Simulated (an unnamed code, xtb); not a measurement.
One start relaxed at several levels (xtb for GFN2-xTB, else the unnamed code in def2-TZVP; the unnamed code runs unrestricted): CH7Si2 (intended: SMILES [SiH2]C[SiH3]), positions of Si1 and C2 exchanged.

```xyz
10

Si     0.5125    -0.1115    -0.4811
C     -0.4476     1.4659    -0.9160
Si     0.0774    -0.8388     1.2178
H     -0.0406     2.0363    -2.1993
H     -1.8924     1.2974    -0.8246
H      0.3236    -0.8632    -1.2513
H      1.5828     0.0979    -0.5191
H      0.8714    -2.0479     1.4701
H     -1.3430    -1.1932     1.2479
H      0.3560     0.1572     2.2557
```
Charge 0, spin multiplicity 2.

Bonds are judged by distance (1.2 times the sum of covalent radii, 1.32 for bridging hydrogen, 1.5 where pieces are held stiffly; atoms across a flat four-ring of two O, N, S or halogen bridges, and doubly bridged s-block atoms, are not joined).

The multiplicity alone is fixed; the levels may sit in different spatial states.

| level | first stationary point | lowering from it (kcal/mol) | final structure | point group | C–Si bonds (Å) | Si–Si bonds (Å) | C–H bonds (Å) | lowest mode (cm⁻¹) | rough cost (core-s, shared machine) |
|---|---|---|---|---|---|---|---|---|---|
| GFN2-xTB | minimum | 0.0 | [CH2][SiH2][SiH3] | C1 | 1.821 | 2.342 | 1.076 | 42 | - |
| PBE | minimum | 0.0 | [CH2][SiH2][SiH3] | Cs | 1.838 | 2.366 | 1.092 | 108 | 300 |
| PBE0 | minimum | 0.0 | [CH2][SiH2][SiH3] | Cs | ? | ? | ? | ? | 500 |

Problem. Estimate the withheld PBE0 entries.

Solution. 
- PBE0, C–Si bonds (Å): 1.836
- PBE0, Si–Si bonds (Å): 2.353
- PBE0, C–H bonds (Å): 1.085
- PBE0, lowest mode (cm⁻¹): 109

GFN2-xTB: Another start of this set ends 16.8 kcal/mol lower at this level (the intended structure, SMILES [SiH2]C[SiH3]; C1).
GFN2-xTB: This xTB method has no spin polarisation; the multiplicity only sets the occupations.
PBE: Another start of this set ends 9.70 kcal/mol lower at this level (the intended structure, SMILES [SiH2]C[SiH3]; C1).
PBE: At the end point <S²> = 0.75.
PBE0: Another start of this set ends 9.78 kcal/mol lower at this level (the intended structure, SMILES [SiH2]C[SiH3]; C1).
PBE0: At the end point <S²> = 0.76.
